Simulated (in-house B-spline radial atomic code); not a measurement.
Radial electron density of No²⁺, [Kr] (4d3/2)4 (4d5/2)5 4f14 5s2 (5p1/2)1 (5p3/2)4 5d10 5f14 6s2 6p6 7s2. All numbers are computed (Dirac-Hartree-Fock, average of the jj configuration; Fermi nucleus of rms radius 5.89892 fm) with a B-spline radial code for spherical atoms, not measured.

Columns: r (bohr), 4πr²n(r) (electrons per bohr), bar.

```
0.000196    4.748 #
0.000247    6.671 #
0.000312    9.281 ##
0.000393    12.71 ###
0.000495    17.24 ####
0.000624    23.18 #####
0.000787    30.87 #######
0.000992    40.62 #########
 0.00125    52.76 ############
 0.00158    67.72 ###############
 0.00199       85 ###################
  0.0025    104.1 #######################
 0.00316    124.6 ###########################
 0.00398    143.8 ###############################
 0.00502    159.4 ###################################
 0.00633    168.2 #####################################
 0.00797    168.3 #####################################
  0.0101    160.3 ###################################
  0.0127    149.9 #################################
   0.016    145.5 ################################
  0.0201      155 ##################################
  0.0254      178 #######################################
   0.032      199 ############################################
  0.0403    199.1 ############################################
  0.0508    177.8 #######################################
  0.0641    164.1 ####################################
  0.0808    181.4 ########################################
   0.102    201.1 ############################################
   0.128    178.5 #######################################
   0.162      138 ##############################
   0.204    139.5 ###############################
   0.257      149 #################################
   0.324    109.8 ########################
   0.409    63.13 ##############
   0.515    54.48 ############
    0.65    53.66 ############
   0.819    40.55 #########
    1.03    26.33 ######
     1.3    15.51 ###
    1.64    7.611 ##
    2.07    3.191 #
    2.61    1.527 
    3.29   0.8252 
    4.14   0.3335 
    5.22  0.07536 
    6.58 0.008084 
     8.3 0.000339 
    10.5 4.179e-06
```

On this grid the curve has 4 maxima, near 0.00797, 0.0403, 0.102, 0.257 bohr.

The 4d5/2 radial function P(r) = rR(r), positive near the nucleus, with its small component Q(r) (sign convention: Q ≈ (P' + κP/r)/2c):

| r (bohr) | P | Q |
| --- | --- | --- |
| 0.00398 | 0.002664 | -0.0003324 |
| 0.00633 | 0.009492 | -0.001179 |
| 0.0101 | 0.03258 | -0.004023 |
| 0.016 | 0.1022 | -0.01255 |
| 0.0254 | 0.2875 | -0.03518 |
| 0.0403 | 0.6731 | -0.08284 |
| 0.0641 | 1.16 | -0.1489 |
| 0.102 | 1.057 | -0.1692 |
| 0.162 | -0.4133 | -0.06748 |
| 0.257 | -1.957 | 0.06369 |
| 0.409 | -1.442 | 0.0637 |
| 0.65 | -0.3136 | 0.01349 |
| 1.03 | -0.02243 | 0.0007393 |

The run behind this took 2.1 s of wall time on one thread (processor not recorded).
